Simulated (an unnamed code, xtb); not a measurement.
## Ranking isomers of C5H3Cl2N

8 gas-phase structures of C5H3Cl2N, from a drawn sample of its isomers (lower ones may exist). Each was relaxed with GFN2-xTB; where two conformers were screened, the lower at r2SCAN-D4/def2-SVP is listed:

A. `N#CCC#CC(Cl)Cl`, a singlet
B. `C=CC(C#N)=C(Cl)Cl`, a singlet
C. `N#CC1=C(Cl)[C@@H]1CCl`, a singlet
D. `CC(Cl)(Cl)C#CC#N`, a singlet
E. `N#CC1=CC(Cl)(Cl)C1`, a singlet
F. `N#C[C@@H]1CC1=C(Cl)Cl`, a singlet
G. `N#CC1=C(Cl)[C@H](Cl)C1`, a singlet
H. `C#CC(N=C)=C(Cl)Cl`, a singlet

Estimate their order in r2SCAN-D4/def2-SVP energy at these geometries, lowest first.

Calculated order at r2SCAN-D4/def2-SVP: B (0.0), G (6.2), E (28.4), F (72.6), D (75.6), A (113.6), C (118.5), H (160.0) kJ/mol. Less than 1 kcal/mol parts F and D, so the order within that pair means little.

Energies above the lowest of each column, in kJ/mol; the last columns are at B3LYP/def2-SVP geometries and were run for some of them only (a dash: not run or not comparable):

| structure | GFN2-xTB | HF/STO-3G | r2SCAN-D4/def2-SVP | B3LYP/def2-SVP | CCSD(T)/def2-SVP + ΔMP2/def2-TZVPP |
| --- | --- | --- | --- | --- | --- |
| B | 16.7 | 95.4 | 0.0 | 0.0 | 0.0 |
| G | 0.0 | 0.0 | 6.2 | 13.4 | 13.7 |
| E | 21.9 | 15.0 | 28.4 | 35.0 | 32.0 |
| F | 36.0 | 109.4 | 72.6 | 77.0 | – |
| D | 57.9 | 82.4 | 75.6 | 71.1 | – |
| A | 72.7 | 97.1 | 113.6 | – | – |
| C | 112.5 | 169.7 | 118.5 | – | – |
| H | 102.6 | 301.9 | 160.0 | – | – |

CCSD(T)/def2-SVP + ΔMP2/def2-TZVPP puts B lowest of those it was run on; GFN2-xTB picks G, HF/STO-3G picks G. Flexible structures stand in one conformer each, not always the lowest. Frequencies (GFN2-xTB) were run for B, E, G alone. ΔMP2 is the change of the MP2 energy from the smaller to the larger basis.

Over these structures GFN2-xTB departs from r2SCAN-D4/def2-SVP by 19.2 kJ/mol on average once a common shift is removed. The r2SCAN-D4/def2-SVP energy: about 1.6 s on a shared host. (unnamed code, xtb 6.7.1.)

Hardware used for the timed runs behind this: 4 threads of Arm Neoverse V2. The machines were shared, and the unnamed code was a development build.
